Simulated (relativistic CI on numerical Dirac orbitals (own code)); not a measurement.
# Ac²³⁺: sensitivity of the levels to the model

Base calculation: Dirac-Coulomb-Breit CI, separate exchange-only KLI orbitals for each configuration, model QED (radiative potential, 1s self-energy scaled to tabulated hydrogen-like ionisation energies), unscaled Slater integrals.

Configuration list (outside the closed core [Kr] 4d10): 4f¹⁴5s²5p⁴, 4f¹⁴5s5p⁵, 4f¹⁴5s²5p³5d, 4f¹⁴5p⁶, 4f¹⁴5s5p⁴5d, 4f¹⁴5s²5p³5f, 4f¹³5s²5p⁵, 4f¹⁴5s5p⁴5f, 4f¹⁴5s²5p³5g, 4f¹⁴5p⁵5d, 4f¹⁴5s²5p³6s. Double excitations out of closed p, d and f shells are left out; levels of such configurations are missing from the list, as are those of other unlisted configurations, and high levels can miss mixing partners.

Variants: (1) one mean potential for all configurations. Shifts of the energy above 4f¹⁴5s²5p⁴ ³P2, in cm⁻¹, for the lowest level and the first level of each name with at least 55 % of one term (blank where a level changes its place among those of its configuration and J or its character, or is not in the variant):

| Level | Base | Δ(1) |
| --- | --- | --- |
| 4f¹⁴5s²5p⁴ ³P2 | 0 | 0 |
| 4f¹⁴5s²5p⁴ ¹S0 | 47450 | -4 |
| 4f¹⁴5s²5p⁴ ³P1 | 413391 | -158 |
| 4f¹⁴5s²5p⁴ ¹D2 | 435219 | -148 |
| 4f¹⁴5s²5p³5d ³P°0 | 759528 | -631 |
| 4f¹⁴5s²5p⁴ ³P0 | 868311 | -311 |
| 4f¹⁴5s5p⁵ ³P°2 | 938005 | -365 |
| 4f¹⁴5s²5p³5d ³G°5 | 1250770 | -547 |
| 4f¹⁴5s5p⁵ ³P°0 | 1374254 | -309 |
| 4f¹³5s²5p⁵ ³F4 | 1564791 | +15443 |
| 4f¹³5s²5p⁵ ³G5 | 1575515 | +15311 |
| 4f¹³5s²5p⁵ ¹D2 | 1593144 | +15330 |
| 4f¹³5s²5p⁵ ³D1 | 1658603 | +16107 |
| 4f¹⁴5s5p⁴5d ⁵F5 | 1685955 | -711 |

At this charge energies of transitions that change n are usually good to better than 1 %, and those within a shell (Δn = 0) to a few per cent.

Ionisation energy from the two ground configurations alone: base 651.379 eV. The NIST ASD value (theoretical) is 670 eV. The gap of more than 2 % comes from missing correlation, or from a tabulated value that is itself an estimate.

LS names give the leading component of a level, which can be under half, so a name can repeat, a term be missing and a line seem to break the LS rules.

Time and hardware: of two timed runs behind this, the shorter needed 0.61 s of wall time and the longer 1.3 s, on one thread of Intel Xeon Platinum 8375C (Ice Lake). The hosts were shared, so the times are rough.
